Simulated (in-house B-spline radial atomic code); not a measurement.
The outermost shell (largest non-relativistic mean radius) with and without relativity; Dirac values are averaged over j. Computed with a radial B-spline atomic code at the basis-set limit: non-relativistic Hartree-Fock and Dirac-Hartree-Fock, averages of the configuration (point nuclei without relativity, finite nuclei with it).

For ions that NIST doesn't list, the configuration is carried over from the isoelectronic series.

```json
{"ion": "Ti4+", "configuration": "[Ne] 3s2 3p6", "outermost shell": "3p", "radius non-relativistic (bohr)": "1.0334", "radius Dirac (bohr)": "1.0316", "radius change (%)": "-0.17586", "level non-relativistic (eV)": "-99.343", "level Dirac (eV)": "-99.421", "spin-orbit splitting (eV)": "0.77194"}
{"ion": "Rb4+", "configuration": "[Ar] 3d10 4s2 4p3", "outermost shell": "?", "radius non-relativistic (bohr)": "?", "radius Dirac (bohr)": "?", "radius change (%)": "?", "level non-relativistic (eV)": "?", "level Dirac (eV)": "?", "spin-orbit splitting (eV)": "?"}
{"ion": "Pr4+", "configuration": "[Xe] 4f1", "outermost shell": "5p", "radius non-relativistic (bohr)": "1.6427", "radius Dirac (bohr)": "1.6179", "radius change (%)": "-1.5077", "level non-relativistic (eV)": "-66.871", "level Dirac (eV)": "-67.655", "spin-orbit splitting (eV)": "3.6836"}
{"ion": "Nd4+", "configuration": "[Xe] 4f2", "outermost shell": "?", "radius non-relativistic (bohr)": "?", "radius Dirac (bohr)": "?", "radius change (%)": "?", "level non-relativistic (eV)": "?", "level Dirac (eV)": "?", "spin-orbit splitting (eV)": "?"}
{"ion": "Mc4+", "configuration": "[Rn] 5f14 6d10 7s1", "outermost shell": "7s", "radius non-relativistic (bohr)": "2.4617", "radius Dirac (bohr)": "1.924", "radius change (%)": "-21.84", "level non-relativistic (eV)": "-43.788", "level Dirac (eV)": "-58.832", "spin-orbit splitting (eV)": "-"}
```

(1) Fill in the row of Rb4+.

(2) Fill in the row of Nd4+.

Results:

(1) outermost shell: 4p; radius non-relativistic (bohr): 1.5364; radius Dirac (bohr): 1.528; radius change (%): -0.54645; level non-relativistic (eV): -66.943; level Dirac (eV): -67.172; spin-orbit splitting (eV): 1.1685.

(2) outermost shell: 5p; radius non-relativistic (bohr): 1.6142; radius Dirac (bohr): 1.5874; radius change (%): -1.6601; level non-relativistic (eV): -68.064; level Dirac (eV): -68.988; spin-orbit splitting (eV): 3.9647.

Timing: 10 timed runs behind this needed 0.04 to 1.7 s of wall time each (median 0.47 s), on one thread (processor not recorded).
